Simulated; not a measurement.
Cf III, configuration [Rn] 5f10.

Calculated with a radial shooting solver on a logarithmic mesh with Libxc functionals: Dirac Kohn-Sham, LDA (Slater exchange, Perdew-Wang correlation), spin-unpolarised, spherical densities, finite nucleus; open shells fill j = l - 1/2 first; Fermi nuclear charge, rms radius 5.84 fm (estimated from 0.836 A^(1/3) + 0.57 fm).

Energy parts (hartree):
| part | energy |
|---|---|
| total | -33058.8470 |
| kinetic | 41944.1924 |
| electron-nucleus | -86659.5560 |
| Hartree | 12179.2545 |
| exchange-correlation | -522.7380 |

Orbitals (lengths in bohr, moments of r in powers of bohr; <r^-3> diverges for s and p1/2; r(max) is where P^2 peaks):
orbital,occ.,eigenvalue (hartree),<r^-3>,r(max),small-component weight
1s1/2,2,-4962.037,-,0.007220,1.48e-01
2s1/2,2,-950.1793,-,0.04401,3.53e-02
2p1/2,2,-919.8510,-,0.03076,3.55e-02
2p3/2,4,-726.5368,44540,0.04051,2.92e-02
3s1/2,2,-244.9642,-,0.1247,1.22e-02
3p1/2,2,-230.7717,-,0.1148,1.22e-02
3p3/2,4,-185.5013,11360,0.1340,1.03e-02
3d3/2,4,-162.9223,2036,0.1025,1.02e-02
3d5/2,6,-154.0822,1506,0.1075,9.79e-03
4s1/2,2,-64.95936,-,0.2765,4.55e-03
4p1/2,2,-58.37506,-,0.2716,4.46e-03
4p3/2,4,-46.19096,3103,0.3083,3.73e-03
4d3/2,4,-35.70620,529.7,0.2950,3.52e-03
4d5/2,6,-33.51860,380.2,0.3052,3.35e-03
4f5/2,6,-19.69049,97.60,0.2554,3.01e-03
4f7/2,8,-19.09083,90.52,0.2598,2.94e-03
5s1/2,2,-15.18859,-,0.5646,1.56e-03
5p1/2,2,-12.49279,-,0.5766,1.46e-03
5p3/2,4,-9.37754,788.5,0.6504,1.19e-03
5d3/2,4,-5.41637,114.3,0.6915,9.76e-04
5d5/2,6,-4.95407,80.45,0.7150,9.16e-04
5f5/2,6,-0.70342,10.30,0.8655,4.60e-04
5f7/2,4,-0.64373,9.172,0.8842,4.34e-04
6s1/2,2,-2.58373,-,1.190,3.73e-04
6p1/2,2,-1.79027,-,1.291,2.97e-04
6p3/2,4,-1.31079,112.6,1.508,2.09e-04

The highest occupied level is 5f7/2 at -17.517 eV. For comparison, the ionisation energy in NIST's Atomic Spectra Database is 22.4 eV (semi-empirical). In exact Kohn-Sham theory the highest level is minus the ionisation energy, but local and semilocal functionals leave it too shallow, through self-interaction and a potential that decays too fast; potentials with the right tail come closer. The density falls to 0.001 e/bohr^3 at r = 3.59 bohr.

Beside tabulated values, note that spin-unpolarised runs miss the spin-polarisation part of the exchange energy of open shells.

The run behind this took 0.26 s (wall time) on one thread (processor not recorded).
